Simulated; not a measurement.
System: C₃H₇Si (charge 0, doublet). It need not be the lowest isomer of its formula. 
Coordinates optimised at B3LYP-D3(BJ)/def2-TZVP:
```
C
H 1 1.0946
H 1 1.1019 2 106.85
C 1 1.4576 2 111.13 3 120.76
C 4 1.3061 1 141.69 2 -130.79
H 5 1.0848 4 122.47 1 -175.99
H 5 1.0933 6 116.11 4 179.44
Si 1 1.8976 2 108.12 3 -116.24
H 8 1.4799 1 109.62 2 176.01
H 8 1.4799 9 109.49 1 -120.84
H 8 1.4831 9 109.32 10 -119.57
```
Charge 0, spin multiplicity 2.

Basis-set convergence of Hartree-Fock and MP2 correlation energies (hartree) with the program. Valence correlation only, unless marked. UHF or UKS for open shells. Spin-orbit coupling is left out. Non-relativistic.

The UHF reference is spin-contaminated (<S^2> 0.15 over the pure value in the largest basis). 

```tsv
basis	functions	E(HF)	E(corr, MP2)
cc-pV(D+d)Z	100	-406.54250	-0.47431
cc-pV(T+d)Z	227	-406.58718	-0.58392
cc-pV(Q+d)Z	439	-406.59824	-0.62270
```

Extrapolating the two largest sets (X = 3 and 4) as X^-3: E(corr) = (64·(-0.62270) - 27·(-0.58392))/37 = -0.6510 Eh, an estimate of the basis-set limit. The largest set recovers 95.7 % of it, the smallest 72.9 %.
